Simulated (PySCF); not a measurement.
2,6-dimethylpyridinium, C7H10N (charge +1).
Structure used (PBE0-D3(BJ)/def2-SVP), in Å, numbered top down from 1:
```
atom  x, y, z in Å
C1    -2.0676   -1.4868    0.5381
C2    -0.9099   -0.5759    0.3272
C3    -1.0260    0.7741    0.0224
C4     0.1242    1.5396   -0.1548
C5     1.3854    0.9614   -0.0275
C6     1.4917   -0.3890    0.2780
C7     2.7837   -1.1092    0.4408
N8     0.3403   -1.0814    0.4381
H9    -2.7159   -1.4906   -0.3511
H10   -2.6769   -1.1374    1.3855
H11   -1.7551   -2.5202    0.7416
H12   -2.0190    1.2157   -0.0748
H13    0.0371    2.6020   -0.3949
H14    2.2934    1.5507   -0.1638
H15    2.6429   -2.1781    0.6512
H16    3.3905   -1.0132   -0.4721
H17    3.3631   -0.6682    1.2664
H18    0.4224   -2.0725    0.6617
```

All values: PBE0/def2-SVPD (PySCF, non-relativistic), on one gas-phase PBE0-D3(BJ)/def2-SVP geometry that isn't relaxed in the solvent. The solvent is an IEF-PCM continuum (Bondi radii, 1.10 Å for H, scaled by 1.2), and excitations are vertical TDDFT with non-equilibrium linear response and a frozen core. Only the electrostatic response of the medium enters.

Gas-phase singlets (H = HOMO, L = LUMO):

```
state  E (eV)  λ (nm)      f  leading configurations
   S1   5.179     239  0.186                 H→L 91%
   S2   6.082     204  0.050    H→L+1 77%, H-1→L 22%
   S3   7.135     174  0.002               H-2→L 97%
   S4   7.184     173  0.440    H-1→L 74%, H→L+1 21%
   S5   7.391     168  0.000               H-3→L 96%
```

Task: What are the lowest 5 singlets in methanol (ε = 32.61)?

Result: 
| state | E (eV) | λ (nm) | f | leading configurations | change by rank (eV) |
| --- | --- | --- | --- | --- | --- |
| S1 | 5.142 | 241 | 0.230 | H→L 92% | -0.037 |
| S2 | 6.051 | 205 | 0.084 | H→L+1 81%, H-1→L 18% | -0.031 |
| S3 | 7.069 | 175 | 0.507 | H-1→L 79%, H→L+1 17% | -0.066 |
| S4 | 7.137 | 174 | 0.003 | H-2→L 97% | -0.047 |
| S5 | 7.380 | 168 | 0.537 | H-1→L+1 89% | -0.011 |

Task: The ground-state energy changes by -2.257 eV from gas to methanol. By how much does the total energy of gas-phase S1 change?

Result: E(S1) = E(S0) + excitation energy, so it changes by -2.257 − 0.037 = -2.294 eV: it is lowered more than the ground state, which is what a red shift means. This is the vertical state, with the slow part of the continuum still set for S0.

Task: How do the frontier levels move from gas to methanol?

Result: 
```
orbital  gas (eV)  solvent (eV)  change (eV)                   Löwdin shares, gas               Löwdin shares, solvent
 LUMO+2     -3.59          0.52        +4.11  H18 24 %, N8 12 %, C7 10 %, C1 10 %     C7 12 %, C1 12 %, C6 9 %, C2 9 %
 LUMO+1     -5.50         -1.41        +4.09   C3 18 %, C5 18 %, C6 16 %, C2 16 %   C3 18 %, C5 18 %, C6 17 %, C2 16 %
   LUMO     -6.31         -2.17        +4.14   C4 25 %, N8 18 %, C2 15 %, C6 15 %   C4 25 %, N8 18 %, C2 14 %, C6 14 %
   HOMO    -12.26         -8.17        +4.09   C5 18 %, C3 18 %, C6 17 %, C2 17 %   C5 18 %, C3 18 %, C6 17 %, C2 17 %
 HOMO-1    -13.73         -9.62        +4.11   C4 31 %, C3 18 %, C5 18 %, N8 18 %   C4 31 %, N8 19 %, C3 18 %, C5 18 %
 HOMO-2    -15.10        -10.96        +4.14  C4 19 %, H13 11 %, C3 10 %, C5 10 %  C4 18 %, H13 11 %, C3 10 %, C5 10 %
 HOMO-3    -15.38        -11.26        +4.12    C5 14 %, C3 14 %, C4 12 %, C1 9 %    C5 14 %, C3 14 %, C4 11 %, C1 9 %
```

The HOMO–LUMO gap goes from 5.96 to 5.99 eV. Rows go by rank; for LUMO+2 the atom shares or the degeneracy differ between the runs, so the row needn't follow one orbital.

Cost: of two timed runs behind this (TDDFT PBE0/def2-SVPD; inputs of 18 atoms), the shorter took 39 s of wall time and the longer 1.8 min, on one thread of Arm Neoverse V1. The hosts were shared with other jobs, which can slow a run.
